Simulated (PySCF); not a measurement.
PySCF input (TPSS/def2-TZVPD):

```python
from pyscf import gto, scf, dft

mol = gto.M(
    atom='''
    As   -0.00000000   -0.00000000   -1.10258261
    As    0.00000000    0.00000000    1.10258261
    ''',
    basis='def2-tzvpd',
    charge=-1,
    spin=1,
    symmetry='D2h',
    verbose=4,
)

mf = dft.UKS(mol, xc='tpss').density_fit(auxbasis='def2-universal-jkfit')
mf.grids.level = 3
mf.conv_tol = 1e-9
mf.max_cycle = 100
mf.max_memory = 1500
mf.kernel()
if not mf.converged:
    mf = mf.newton()
    mf.kernel(mf.make_rdm1())
mf.analyze()
```

Output:

```
PySCF version 2.14.0

[INPUT] verbose = 4
[INPUT] num. atoms = 2
[INPUT] num. electrons = 67
[INPUT] charge = -1
[INPUT] spin (= nelec alpha-beta = 2S) = 1
[INPUT] symmetry D2h subgroup None
[INPUT] Mole.unit = angstrom
[INPUT] Symbol           X                Y                Z      unit          X                Y                Z       unit  Magmom
[INPUT]  1 As     0.000000000000   0.000000000000  -1.102582610000 AA    0.000000000000   0.000000000000  -2.083579162608 Bohr   0.0
[INPUT]  2 As     0.000000000000   0.000000000000   1.102582610000 AA    0.000000000000   0.000000000000   2.083579162608 Bohr   0.0

nuclear repulsion = 261.329163667782
point group symmetry = Dooh, use subgroup D2h
symmetry origin: [0. 0. 0.]
symmetry axis x: [1. 0. 0.]
symmetry axis y: [0. 1. 0.]
symmetry axis z: [0. 0. 1.]
num. orbitals of irrep Ag = 24
num. orbitals of irrep B1g = 6
num. orbitals of irrep B2g = 12
num. orbitals of irrep B3g = 12
num. orbitals of irrep Au = 6
num. orbitals of irrep B1u = 24
num. orbitals of irrep B2u = 12
num. orbitals of irrep B3u = 12
number of shells = 36
number of NR pGTOs = 218
number of NR cGTOs = 108
basis = def2-tzvpd
ecp = {}

******** <class 'pyscf.df.df_jk.DFSymAdaptedUKS'> ********
method = DFSymAdaptedUKS
initial guess = minao
damping factor = 0
level_shift factor = 0
DIIS = <class 'pyscf.scf.diis.CDIIS'>
diis_start_cycle = 1
diis_space = 8
diis_damp = 0
SCF conv_tol = 1e-09
SCF conv_tol_grad = None
SCF max_cycles = 100
direct_scf = False
number electrons alpha = 34  beta = 33
XC library pyscf.dft.libxc version 7.1.2
    S. Lehtola, C. Steigemann, M. J. T. Oliveira, and M. A. L. Marques,  SoftwareX 7, 1–5 (2018)
XC functionals = tpss
    J. Tao, J. P. Perdew, V. N. Staroverov, and G. E. Scuseria,  Phys. Rev. Lett. 91, 146401 (2003)
    J. P. Perdew, J. Tao, V. N. Staroverov, and G. E. Scuseria,  J. Chem. Phys. 120, 6898 (2004)
    J. Tao, J. P. Perdew, V. N. Staroverov, and G. E. Scuseria,  Phys. Rev. Lett. 91, 146401 (2003)
    J. P. Perdew, J. Tao, V. N. Staroverov, and G. E. Scuseria,  J. Chem. Phys. 120, 6898 (2004)
radial grids:
    Treutler-Ahlrichs [JCP 102, 346 (1995); DOI:10.1063/1.469408] (M4) radial grids

becke partition: Becke, JCP 88, 2547 (1988); DOI:10.1063/1.454033
pruning grids: <function nwchem_prune>
grids dens level: 3
[...]
beta  HOMO (B3u) = 0.000398472805859917  LUMO (B3g) = 0.0821913408191404
  HOMO = 0.0695908601876  LUMO = 0.0757849198981  gap/eV = 0.16855
Extra cycle  E= -4471.6937217956  delta_E= -1.27e-11  |g|= 3.86e-06  |ddm|= 1.02e-05
converged SCF energy = -4471.6937217956  <S^2> = 0.75290513  2S+1 = 2.002903
**** SCF Summaries ****
Total Energy =                       -4471.693721795604688
Nuclear Repulsion Energy =             261.329163667781756
One-electron Energy =                -6765.147965104971263
Two-electron Energy =                 2032.125079641585444
Two-electron Coulomb Energy =         2198.276650689354483
DFT Exchange-Correlation Energy =     -166.151571047769096
HOMO-LUMO gap [eV] =                     0.168548949811578
Wave-function symmetry = B2g
alpha occupancy for each irrep:     Ag  B1g  B2g  B3g   Au  B1u  B2u  B3u
                                     9    1    4    3    1    8    4    4
beta  occupancy for each irrep:     Ag  B1g  B2g  B3g   Au  B1u  B2u  B3u
                                     9    1    3    3    1    8    4    4
**** MO energy ****
alpha MO #1 (B1u #1), energy= -424.57488845175 occ= 1
alpha MO #2 (Ag #1), energy= -424.574883507298 occ= 1
alpha MO #3 (B1u #2), energy= -53.10320923117 occ= 1
alpha MO #4 (Ag #2), energy= -53.1031856608466 occ= 1
alpha MO #5 (B3g #1), energy= -47.4089696285921 occ= 1
alpha MO #6 (B2u #1), energy= -47.4089517210566 occ= 1
alpha MO #7 (B2g #1), energy= -47.4072342777814 occ= 1
alpha MO #8 (B3u #1), energy= -47.407216442869 occ= 1
alpha MO #9 (B1u #3), energy= -47.4071714183346 occ= 1
alpha MO #10 (Ag #3), energy= -47.4071347975228 occ= 1
alpha MO #11 (Ag #4), energy= -6.56766805591305 occ= 1
alpha MO #12 (B1u #4), energy= -6.56762826629659 occ= 1
alpha MO #13 (B2u #2), energy= -4.64408973787874 occ= 1
alpha MO #14 (B3g #2), energy= -4.64404270418098 occ= 1
alpha MO #15 (Ag #5), energy= -4.63933394886484 occ= 1
alpha MO #16 (B1u #5), energy= -4.63870657525186 occ= 1
alpha MO #17 (B3u #2), energy= -4.63812599257335 occ= 1
alpha MO #18 (B2g #2), energy= -4.63807961926474 occ= 1
alpha MO #19 (Ag #6), energy= -1.28712885816406 occ= 1
alpha MO #20 (B2u #3), energy= -1.28449019578426 occ= 1
alpha MO #21 (B1u #6), energy= -1.28260737046402 occ= 1
alpha MO #22 (B1g #1), energy= -1.28213223784967 occ= 1
alpha MO #23 (Au #1), energy= -1.28170853442658 occ= 1
alpha MO #24 (Ag #7), energy= -1.28085713446021 occ= 1
alpha MO #25 (B3g #3), energy= -1.28079992317473 occ= 1
alpha MO #26 (B3u #3), energy= -1.2801497038585 occ= 1
alpha MO #27 (B2g #3), energy= -1.2764859945226 occ= 1
alpha MO #28 (B1u #7), energy= -1.27505340156747 occ= 1
alpha MO #29 (Ag #8), energy= -0.37052558055063 occ= 1
alpha MO #30 (B1u #8), energy= -0.231072962936244 occ= 1
alpha MO #31 (Ag #9), energy= -0.0349927161040142 occ= 1
alpha MO #32 (B3u #4), energy= -0.022714964801112 occ= 1
alpha MO #33 (B2u #4), energy= -0.0225347782629233 occ= 1
alpha MO #34 (B2g #4), energy= 0.069590860187644 occ= 1
alpha MO #35 (B3g #4), energy= 0.0757849198980791 occ= 0
alpha MO #36 (B1u #9), energy= 0.158840350565393 occ= 0
alpha MO #37 (Ag #10), energy= 0.184550830526736 occ= 0
alpha MO #38 (B1g #2), energy= 0.239405241742365 occ= 0
alpha MO #39 (Ag #11), energy= 0.239812953676469 occ= 0
alpha MO #40 (Ag #12), energy= 0.248023021296995 occ= 0
alpha MO #41 (B1u #10), energy= 0.256381624175369 occ= 0
alpha MO #42 (B2g #5), energy= 0.271662639955918 occ= 0
alpha MO #43 (B3g #5), energy= 0.275526207441554 occ= 0
alpha MO #44 (B3u #5), energy= 0.280447780956884 occ= 0
alpha MO #45 (B2u #5), energy= 0.283517504320964 occ= 0
alpha MO #46 (Au #2), energy= 0.302651967956275 occ= 0
alpha MO #47 (B1u #11), energy= 0.303347929029169 occ= 0
alpha MO #48 (B1u #12), energy= 0.331956984225242 occ= 0
alpha MO #49 (B2u #6), energy= 0.451504203726249 occ= 0
alpha MO #50 (B3u #6), energy= 0.45420498792031 occ= 0
alpha MO #51 (Ag #13), energy= 0.500638517251907 occ= 0
alpha MO #52 (B1g #3), energy= 0.512294710965819 occ= 0
alpha MO #53 (Ag #14), energy= 0.513394699602284 occ= 0
alpha MO #54 (B2u #7), energy= 0.537198743759308 occ= 0
alpha MO #55 (B3u #7), energy= 0.539934373941214 occ= 0
alpha MO #56 (B1u #13), energy= 0.579329952281094 occ= 0
alpha MO #57 (Au #3), energy= 0.592009862236301 occ= 0
alpha MO #58 (B1u #14), energy= 0.593691167778296 occ= 0
alpha MO #59 (B2g #6), energy= 0.640012803541898 occ= 0
alpha MO #60 (B3g #6), energy= 0.640667042015607 occ= 0
alpha MO #61 (Ag #15), energy= 0.672487385862781 occ= 0
alpha MO #62 (B2g #7), energy= 0.685318783570262 occ= 0
alpha MO #63 (B3g #7), energy= 0.687535476147947 occ= 0
alpha MO #64 (B1u #15), energy= 0.778607922934212 occ= 0
alpha MO #65 (Ag #16), energy= 0.780559105771599 occ= 0
alpha MO #66 (B1u #16), energy= 1.07155495185206 occ= 0
alpha MO #67 (B2u #8), energy= 1.20834082886988 occ= 0
alpha MO #68 (B3u #8), energy= 1.2121863201562 occ= 0
alpha MO #69 (Ag #17), energy= 1.21717274399065 occ= 0
alpha MO #70 (B1g #4), energy= 1.26509954950133 occ= 0
alpha MO #71 (Ag #18), energy= 1.26565291690523 occ= 0
alpha MO #72 (B3u #9), energy= 1.35947337904867 occ= 0
alpha MO #73 (B2u #9), energy= 1.35962173038844 occ= 0
alpha MO #74 (B1g #5), energy= 1.37458785075219 occ= 0
alpha MO #75 (Ag #19), energy= 1.37540856353131 occ= 0
alpha MO #76 (Au #4), energy= 1.41011577483738 occ= 0
alpha MO #77 (B1u #17), energy= 1.41127422960666 occ= 0
alpha MO #78 (B3g #8), energy= 1.41244722088107 occ= 0
alpha MO #79 (B2g #8), energy= 1.413370945534 occ= 0
alpha MO #80 (B2g #9), energy= 1.42488046190869 occ= 0
alpha MO #81 (B3g #9), energy= 1.42504161095687 occ= 0
alpha MO #82 (B2u #10), energy= 1.49776002829093 occ= 0
alpha MO #83 (B3u #10), energy= 1.50230829667019 occ= 0
alpha MO #84 (B1u #18), energy= 1.5548288535914 occ= 0
alpha MO #85 (Au #5), energy= 1.60248140855856 occ= 0
alpha MO #86 (B1u #19), energy= 1.60309818436399 occ= 0
alpha MO #87 (Ag #20), energy= 1.7574994206754 occ= 0
alpha MO #88 (B3g #10), energy= 1.89999561438837 occ= 0
alpha MO #89 (B2g #10), energy= 1.9054986879655 occ= 0
alpha MO #90 (B1u #20), energy= 1.92184361158039 occ= 0
alpha MO #91 (B2u #11), energy= 2.33059330027814 occ= 0
alpha MO #92 (B3u #11), energy= 2.34101901007194 occ= 0
alpha MO #93 (Ag #21), energy= 2.54092224774997 occ= 0
alpha MO #94 (B3g #11), energy= 2.59240169990086 occ= 0
alpha MO #95 (B2g #11), energy= 2.6017084319091 occ= 0
alpha MO #96 (B1u #21), energy= 3.15806538678782 occ= 0
alpha MO #97 (B1g #6), energy= 3.36855379175531 occ= 0
alpha MO #98 (Ag #22), energy= 3.36896486256871 occ= 0
alpha MO #99 (B2u #12), energy= 3.37037574997845 occ= 0
alpha MO #100 (B3u #12), energy= 3.37970523184981 occ= 0
alpha MO #101 (Au #6), energy= 3.42971675613892 occ= 0
alpha MO #102 (B1u #22), energy= 3.43019422887746 occ= 0
[...]
```
